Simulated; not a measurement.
Reactions of CH₇FO₂Si₂, SMILES `CO[SiH2][SiH](O)F`.

Calculated with an electronic-structure code (gas phase, PBE0-D4/def2-TZVP geometries, no zero-point term in ΔE). CBS: MP2 limit from def2 TZ/QZ plus the TZ coupled-cluster correction, frozen cores. This one scheme is used for every species. DFT in def2-TZVPP. For Se outer-core shells are correlated without core-valence functions, which leaves a few kJ/mol of doubt a bond. Scalar relativity is left out up to krypton. Each species was taken in one conformer, which may not be the lowest.

```csv
reaction,ωB97X-V (kJ/mol),MP2/CBS(def2) (kJ/mol),ωB97M-V (kJ/mol),CCSD(T)/CBS(def2) (kJ/mol)
`CO[SiH2][SiH](O)F` + `N[SiH2]F` → `O[SiH](F)N[SiH2]F` + `CO[SiH3]`,-92,-104,-100,-98
`CO[SiH2][SiH](O)F` → `O[SiH2]F` + `CO[SiH]`,171,168,148,159
`CO[SiH2][SiH](O)F` → `CO[SiH3]` + `O[Si]F`,126,125,102,118
`CO[SiH2][SiH](O)F` + `N[Si](O)(F)F` → `O[SiH](F)N[Si](O)(F)F` + `CO[SiH3]`,-99,-109,-107,-103
`CO[SiH2][SiH](O)F` + H₂S → `O[SiH](F)[SiH2]S` + CH₃OH,23,19,21,21
`CO[SiH2][SiH](O)F` + `O[SiH2]F` → `O[SiH](F)O[SiH2]F` + `CO[SiH3]`,-151,-162,-158,-157
`CO[SiH2][SiH](O)F` + NH₃ → `N[SiH2][SiH](O)F` + CH₃OH,43,45,41,44
`CO[SiH2][SiH](O)F` → `CO[SiH2]F` + `O[SiH]`,176,175,155,165
`CO[SiH2][SiH](O)F` + `P[SeH]` → `C[Se]P` + `O[SiH2][SiH](O)F`,-49,-64,-52,-56
`CO[SiH2][SiH](O)F` + `O[SiH](O)O` → `O[SiH](O)O[SiH](O)F` + `CO[SiH3]`,-156,-166,-163,-161
```

Largest T1 diagnostic: 0.016, for `O[SiH]`.

Wall-clock times of runs on species here (3 to 13 atoms): PBE0-D4/def2-TZVPP single point (22 runs), 0.25 to 14 s each on 2 to 4 threads, plus one NVIDIA H100 GPU for 4 of the runs; PBE0-D4/def2-TZVP vibrational analysis (16 runs), 2.9 s to 2.2 min each on 2 to 4 threads. They ran on various AMD EPYC, Arm Neoverse and Intel Xeon processors (where recorded). Some hosts and some GPUs were shared with other jobs. The program was a development build.
